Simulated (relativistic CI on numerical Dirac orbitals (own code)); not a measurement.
Sg23+: q coefficients and field-shift factors

Method of calculation: Dirac-Coulomb-Breit CI, orbitals from a KLI potential per configuration, derivatives by finite differences, unscaled Slater integrals, QED left out (own radial code, finite nucleus).

Configurations in the expansion (outside the closed core [Xe] 4f14 5d10): 5f³6s², 5f⁵, 5f⁴6s, 5f6s²6p², 5f²6s²6p, 5f6s²6d², 5f²6s²6d, 5f6s²6p6d. Levels of other configurations are missing.

With x = (α/α₀)² − 1 an excitation energy changes as ω = ω₀ + qx; K = 2q/ω₀ is the relative enhancement. Terms are leading LS components, so labels can repeat. The field-shift factor is F = δν/δ⟨r²⟩ for the transition from the lowest level.

Lowest level 5f³6s² ⁴I°9/2.

| Level | ω₀ (cm⁻¹) | q (cm⁻¹) | F (GHz/fm²) |
| --- | --- | --- | --- |
| 5f³6s² ⁴F°3/2 | 24849.1 | -6650 | 9.54 |
| 5f³6s² ⁴I°11/2 | 35183.1 | 34520 | 16.1 |
| 5f³6s² ⁴G°5/2 | 40113.9 | 5389 | -18.7 |
| 5f³6s² ²G°9/2 | 50003.3 | 30290 | 17.7 |
| 5f³6s² ⁴I°13/2 | 55396.3 | 40540 | 19 |
| 5f³6s² ⁴S°3/2 | 57950.7 | 27740 | 23.6 |
| 5f³6s² ⁴F°5/2 | 58229.8 | 32210 | 15.2 |
| 5f³6s² ²G°7/2 | 60003.1 | 32430 | 16.8 |
| 5f³6s² ²K°15/2 | 68933.6 | 42330 | 15.5 |
| 5f³6s² ⁴G°7/2 | 69787.8 | 38420 | 5.86 |
| 5f⁴6s ⁶I7/2 | 74508.1 | 972500 | -5250 |
| 5f³6s² ⁴D°1/2 | 79349.8 | 33930 | 12.2 |
| 5f³6s² ²H°11/2 | 79487.3 | 31860 | 24.1 |

At this charge transitions that keep the count of f electrons are usually good to a few per cent. Terms inside the open d or f shell come out 10 to 20 % too wide with unscaled integrals. Levels that differ in their count of f electrons can be misplaced by several ten thousand cm⁻¹, since the correlation energy of f electrons is missing or only estimated; rates across such gaps can be off by orders of magnitude.

(1) Which transition from the lowest level has the largest |K|?

Answers

(1) 5f⁴6s ⁶I7/2 at 74508.1 cm⁻¹, K = 26.1.
